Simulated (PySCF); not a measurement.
Precursor series W OH-CH3. Gas-phase values, no solvent. One relaxed conformer stands for each flexible species; it need not be the lowest.

Computed with PBE-D3(BJ)/def2-TZVP // BP86-D3(BJ)/def2-SVP run with PySCF. 

```tsv
species	LUMO (eV)	HOMO (eV)
0 of 6 OH replaced by CH3 ([W(OH)6])	-3.47	-7.12
1 of 6 OH replaced by CH3 ([W(OH)5(CH3)])	-3.17	-6.55
2 of 6 OH replaced by CH3 ([W(OH)4(CH3)2])	-2.93	…
3 of 6 OH replaced by CH3 ([W(OH)3(CH3)3])	…	-6.25
5 of 6 OH replaced by CH3	-2.85	…
6 of 6 OH replaced by CH3 ([W(CH3)6])	-2.91	-5.86
```

**Question.** Fill in the missing entries.

**Answer.** 
- 2 of 6 OH replaced by CH3 ([W(OH)4(CH3)2]), HOMO (eV): -6.22
- 3 of 6 OH replaced by CH3 ([W(OH)3(CH3)3]), LUMO (eV): -2.65
- 5 of 6 OH replaced by CH3, HOMO (eV): -5.99
